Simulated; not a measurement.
Species: Pd+. Configuration: [Kr] 4d9. Method: scalar-relativistic Kohn-Sham, PBE, spin-polarised, spherical densities, finite nucleus; open shells are filled with parallel spins first (spin-orbit coupling, left out, can overturn this in heavy ions); Fermi nuclear charge, rms radius 4.5318 fm; computed with a radial shooting solver on a logarithmic mesh with Libxc functionals.

Local quantities along the radius. ELF = 1/(1 + alpha^2) is the electron localisation function; alpha = (tau - tau_W)/tau_unif compares the Pauli kinetic energy density with that of the uniform gas (summed over spins); 4 pi r^2 rho is in e/bohr; r v_xc is r times the local exchange-correlation potential of spin up (hartree bohr); -r V(r) is the screened charge that the Kohn-Sham potential of spin up presents (atomic units). tau is taken from the large components.

r (bohr)    ELF    alpha  4 pi r^2 rho    r v_xc  -r V(r)
0.003     0.999  0.02514         7.589   -0.1582    45.37
0.004001  0.999  0.02815         11.90   -0.1908    45.14
0.005336  0.999  0.03319         18.11   -0.2312    44.84
0.007117  0.998  0.04174         26.45   -0.2794    44.45
0.009493  0.997  0.05695         36.60   -0.3343    43.92
0.01266   0.993  0.08621         47.21   -0.3928    43.25
0.01689   0.978   0.1484         55.62   -0.4491    42.38
0.02252   0.920   0.2948         58.77   -0.4951    41.29
0.03004   0.704   0.6484         55.74   -0.5246    39.93
0.04007   0.383    1.268         50.85   -0.5407    38.24
0.05344   0.332    1.419         52.57   -0.5838    36.22
0.07127   0.570   0.8686         64.09   -0.7243    33.88
0.09506   0.756   0.5678         73.86   -0.8550    31.14
0.1268    0.671   0.7006         66.74   -0.8947    28.01
0.1691    0.342    1.388         51.29   -0.8582    24.55
0.2255    0.410    1.199         51.51   -0.9692    20.95
0.3008    0.729   0.6098         58.88    -1.175    17.34
0.4012    0.733   0.6040         44.70    -1.170    13.89
0.5351    0.284    1.587         21.47   -0.9553    10.75
0.7138    0.313    1.483         15.69   -0.9826    8.049
0.952     0.743   0.5887         17.15    -1.197    5.741
1.27      0.690   0.6703         12.09    -1.176    3.861
1.693     0.426    1.160         5.561   -0.9997    2.649
2.259     0.178    2.148         1.948   -0.7813    1.978
3.013     0.052    4.261        0.5214   -0.5741    1.617
4.018     0.008    11.04       0.09151   -0.4431    1.449
5.359     0.000    45.08      0.008274   -0.2620    1.262
7.148     0.000    343.8     0.0002945  -0.09708    1.097

On this mesh the ELF has minima near r = 0.046, 0.20, 0.62 bohr, which separate the shells, and maxima near 0.095 (0.76), 0.35 (0.77), 1.1 (0.75).

Self-consistent cycle (total energy in hartree, residual of the potential): 1: -5042.695859, 5e+00; 2: -5044.924650, 2e+00; 3: -5045.430149, 5e-01; 4: -5045.429018, 4e-01; 5: -5045.465697, 2e-02; 6: -5045.465513, 5e-04; 7: -5045.465509, 2e-04; 8: -5045.465502, 2e-05; 9: -5045.465502, 4e-06; 10: -5045.465502, 3e-06; 11: -5045.465502, 4e-06; 12: -5045.465502, 6e-07; 13: -5045.465502, 2e-08; 14: -5045.465502, 6e-09.

Run time: the run behind this took 0.18 s (wall time) on one thread of Arm Neoverse V2. The host was shared with other jobs.
